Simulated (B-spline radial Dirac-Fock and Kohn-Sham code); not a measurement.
**Bk 4p3/2: cross section and angular parameters**

System: the Bk atom, configuration [Rn] 5f9 7s2; threshold 1249.0 eV (tabulated edge). Model: Dirac-Hartree-Slater photoionisation with a Latter tail; cross sections with all multipoles, angular parameters from the dipole term and its interference with E2. Program: a radial B-spline solver.

| hν (eV) | σ (kb) | β | γ | δ |
| --- | --- | --- | --- | --- |
| 1260 | 143 | -0.587 | -0.085 | 0.019 |
| 1486.9 | 117 | 0.267 | 0.062 | 0.164 |
| 2000 | 80.3 | 0.931 | 0.421 | 0.056 |
| 2110 | 74.4 | 1.005 | 0.427 | 0.045 |
| 2400 | 61.6 | 1.153 | 0.404 | 0.024 |
| 3010 | 43.3 | 1.344 | 0.283 | 0.004 |
| 3180 | ? | ? | ? | ? |
| 4390 | 22.7 | 1.550 | 0.044 | -0.001 |
| 7640 | 7.79 | 1.712 | -0.028 | 0.017 |
| 7680 | 7.70 | 1.713 | -0.026 | 0.017 |
| 9670 | 4.73 | 1.748 | 0.107 | 0.026 |
| 15000 | 1.75 | 1.775 | 0.635 | 0.042 |

Task: Give the values at 3180 eV.

Result: σ = 39.7 kb, β = 1.382, γ = 0.246, δ = 0.002.

Values without a named source are computed, but for edge energies of neutral atoms, which are taken from tables.
